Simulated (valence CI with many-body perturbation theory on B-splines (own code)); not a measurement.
**Energy levels of Md LXIX**

Level of theory: relativistic CI+MBPT: five valence electrons over a frozen Dirac-Fock core [Ar] 3d10, radial functions for each j: 11 s, 11 p, 10 d, 8 f, 5 g, 2 h, with the one-electron correlation potential Σ1, the two-electron term Σ2, the three-electron term Σ3, Breit, model QED; selected CI, second order for the rest, scaled by the run's own slope (own B-spline code, finite nucleus).

The last digits are not significant, and no measured levels were compared; by estimate large intervals hold to a few tenths of a per cent, small ones and those within an open d or f shell to about a per cent. Among the levels kept, up to 2100 cm⁻¹ of a level comes from second order outside the variational space, and about a tenth of that is noise between levels of different J, which matters for small intervals.

Levels 91 to 135 of 170, with energies above the lowest level, (4s^2 4p1/2^2 4p3/2) J=3/2. "Leading %" is the weight of the configuration and term that name the level; weights of strongly mixed levels are sums over their largest components and can fall short. In the jj column 3d3/2^4 stands for four electrons in 3d with j = 3/2. Lifetimes count E1, E2, E3, M1 and M2 decay at the calculated energies, and are blank where another channel may lead or the interval is too uncertain; long ones can be off by a factor of two.

```
No.  Configuration  Term     J  E (eV)  Leading %      Second component       g  Lifetime                     Leading jj
 91     4s2 4p2 4d    2D   3/2  1319.6         70    12 % 4s2 4p2 4d 4F   0.817   80.4 fs      4s^2 4p3/2^2 4d3/2 (96 %)
 92     4s 4p2 4d2    2F   5/2  1322.8         25    12 % 4s 4p2 4d2 4G   1.070    719 fs  4s 4p1/2^2 4d3/2 4d5/2 (92 %)
 93     4s 4p2 4d2    2P   3/2  1325.2         12     7 % 4s 4p2 4d2 4F   1.051    797 fs  4s 4p1/2^2 4d3/2 4d5/2 (74 %)
 94      4s 4p3 4f    4F   7/2  1331.6         25     13 % 4s 4p3 4f 6F   1.134    545 fs  4s 4p1/2^2 4p3/2 4f5/2 (85 %)
 95      4s 4p3 4f    4F   5/2  1332.2         27     17 % 4s 4p3 4f 6F   1.041    579 fs  4s 4p1/2^2 4p3/2 4f5/2 (88 %)
 96     4s 4p2 4d2    2P   1/2  1332.6         34    21 % 4s 4p2 4d2 4D   1.256    720 fs  4s 4p1/2^2 4d3/2 4d5/2 (97 %)
 97      4s 4p3 4f    4D   1/2  1335.6         58     25 % 4s 4p3 4f 6F  -0.032    764 fs  4s 4p1/2^2 4p3/2 4f5/2 (98 %)
 98      4s 4p3 4f    4D   3/2  1336.2         28     19 % 4s 4p3 4f 6F   0.984    631 fs  4s 4p1/2^2 4p3/2 4f5/2 (76 %)
 99      4s 4p3 4f    4G   9/2  1343.4         20     14 % 4s 4p3 4f 6F   1.194    486 fs  4s 4p1/2^2 4p3/2 4f5/2 (63 %)
100      4s 4p3 4f    2F   5/2  1352.0         33     12 % 4s 4p3 4f 4F   0.930    155 fs  4s 4p1/2^2 4p3/2 4f5/2 (84 %)
101      4s 4p3 4f    4F   3/2  1359.0         34     28 % 4s 4p3 4f 2D   0.777    145 fs  4s 4p1/2^2 4p3/2 4f5/2 (90 %)
102      4s 4p3 4f    2G   7/2  1360.6         28     13 % 4s 4p3 4f 2F   0.995    211 fs  4s 4p1/2^2 4p3/2 4f5/2 (61 %)
103      4s 4p3 4f    4G  11/2  1362.5         51     25 % 4s 4p3 4f 6F   1.270   1.60 ps  4s 4p1/2^2 4p3/2 4f7/2 (98 %)
104      4s 4p3 4f    4F   9/2  1367.6         38     21 % 4s 4p3 4f 2G   1.226   1.26 ps  4s 4p1/2^2 4p3/2 4f7/2 (80 %)
105      4s 4p3 4f    4F   7/2  1367.9         25     14 % 4s 4p3 4f 4D   1.167    467 fs  4s 4p1/2^2 4p3/2 4f7/2 (74 %)
106      4s 4p3 4f    2F   5/2  1372.9         32     18 % 4s 4p3 4f 4F   1.068    892 fs  4s 4p1/2^2 4p3/2 4f7/2 (90 %)
107      4s 4p3 4f    2D   3/2  1381.5         44     22 % 4s 4p3 4f 4F   0.837   1.41 ps  4s 4p1/2^2 4p3/2 4f7/2 (93 %)
108     4s2 4p2 4d    2F   7/2  1386.3         48    37 % 4s2 4p2 4d 4D   1.235   4.18 ps      4s^2 4p3/2^2 4d5/2 (95 %)
109      4s 4p3 4f    2F   7/2  1387.6         31      9 % 4s 4p3 4f 2G   1.105    185 fs  4s 4p1/2^2 4p3/2 4f7/2 (82 %)
110     4s2 4p2 4d    4F   9/2  1387.6         56    30 % 4s2 4p2 4d 2G   1.229   1.23 ps      4s^2 4p3/2^2 4d5/2 (86 %)
111      4s 4p3 4f    2G   9/2  1388.6         24     17 % 4s 4p3 4f 4F   1.136    189 fs  4s 4p1/2^2 4p3/2 4f7/2 (80 %)
112      4s 4p3 4f    2D   5/2  1393.8         31     13 % 4s 4p3 4f 2F   1.192    160 fs  4s 4p1/2^2 4p3/2 4f7/2 (90 %)
113     4s2 4p2 4d    2P   1/2  1395.9         61    23 % 4s2 4p2 4d 2S   1.126   1.75 ps      4s^2 4p3/2^2 4d5/2 (98 %)
114   4s2 4p 4d 4f    4I   9/2  1395.9         59  30 % 4s2 4p 4d 4f 2H   0.808   9.84 ps  4s^2 4p1/2 4d3/2 4f5/2 (99 %)
115     4s2 4p2 4d    2D   5/2  1408.4         73    17 % 4s2 4p2 4d 4D   1.201    133 ps      4s^2 4p3/2^2 4d5/2 (99 %)
116   4s2 4p 4d 4f    4G   5/2  1409.4         41  35 % 4s2 4p 4d 4f 2F   0.787    365 fs  4s^2 4p1/2 4d3/2 4f5/2 (97 %)
117   4s2 4p 4d 4f    4H   7/2  1413.1         49  34 % 4s2 4p 4d 4f 2G   0.799    711 fs  4s^2 4p1/2 4d3/2 4f5/2 (98 %)
118            4p5   2P°   3/2  1414.6         78     8 % 4s 4p3 4d 2P°   1.305   86.7 fs         4p1/2^2 4p3/2^3 (78 %)
119   4s2 4p 4d 4f    2D   3/2  1417.3         39  28 % 4s2 4p 4d 4f 4F   0.820    509 fs  4s^2 4p1/2 4d3/2 4f5/2 (97 %)
120     4s2 4p2 4d    2P   3/2  1419.6         44    25 % 4s2 4p2 4d 2D   1.202    427 fs      4s^2 4p3/2^2 4d5/2 (97 %)
121     4s 4p2 4d2    4F   9/2  1425.3         30    12 % 4s 4p2 4d2 6D   1.257    377 fs      4s 4p1/2^2 4d5/2^2 (89 %)
122     4s2 4p2 4d    2D   5/2  1425.5         50    21 % 4s2 4p2 4d 4P   1.193    308 fs      4s^2 4p3/2^2 4d5/2 (96 %)
123   4s2 4p 4d 4f    2P   1/2  1432.0         41  24 % 4s2 4p 4d 4f 4D   0.945    838 fs  4s^2 4p1/2 4d3/2 4f5/2 (98 %)
124     4s 4p2 4d2    2D   5/2  1432.5         22    12 % 4s 4p2 4d2 4P   1.327    395 fs      4s 4p1/2^2 4d5/2^2 (92 %)
125   4s2 4p 4d 4f    2G   7/2  1434.5         36  33 % 4s2 4p 4d 4f 4H   0.856   55.8 fs  4s^2 4p1/2 4d3/2 4f5/2 (90 %)
126   4s2 4p 4d 4f    2H   9/2  1441.3         26  23 % 4s2 4p 4d 4f 4H   1.016   1.53 ps  4s^2 4p1/2 4d3/2 4f7/2 (97 %)
127      4s 4p3 4d   6D°   1/2  1441.8         48    20 % 4s 4p3 4d 4D°   2.186    358 fs  4s 4p1/2 4p3/2^2 4d3/2 (98 %)
128      4s 4p3 4d   6D°   3/2  1442.3         35    23 % 4s 4p3 4d 4D°   1.296    205 fs  4s 4p1/2 4p3/2^2 4d3/2 (88 %)
129     4s 4p2 4d2    2D   3/2  1442.6         25    14 % 4s 4p2 4d2 4F   1.045    341 fs      4s 4p1/2^2 4d5/2^2 (91 %)
130   4s2 4p 4d 4f    4G   7/2  1442.7         13  10 % 4s2 4p 4d 4f 2G   1.058    394 fs  4s^2 4p1/2 4d3/2 4f7/2 (53 %)
131   4s2 4p 4d 4f    2F   5/2  1443.6         32  11 % 4s2 4p 4d 4f 4G   0.916   71.7 fs  4s^2 4p1/2 4d3/2 4f5/2 (65 %)
132     4s 4p2 4d2    2F   7/2  1443.7         12  11 % 4s2 4p 4d 4f 4G   1.081    524 fs      4s 4p1/2^2 4d5/2^2 (54 %)
133      4s 4p3 4d   4F°   5/2  1444.5         37    26 % 4s 4p3 4d 6D°   1.216    393 fs  4s 4p1/2 4p3/2^2 4d3/2 (97 %)
134   4s2 4p 4d 4f    2D   3/2  1445.7         38  24 % 4s2 4p 4d 4f 4F   0.835   51.6 fs  4s^2 4p1/2 4d3/2 4f5/2 (90 %)
135   4s2 4p 4d 4f    4I  11/2  1447.9         35  28 % 4s2 4p 4d 4f 2I   0.999   2.28 ps  4s^2 4p1/2 4d3/2 4f7/2 (96 %)
```

Where two levels of one J and parity lie close, their mixing, g and order are uncertain.

A run of the calculation behind this took 4.9 min on one thread of Arm Neoverse V2. The host was shared with other jobs.
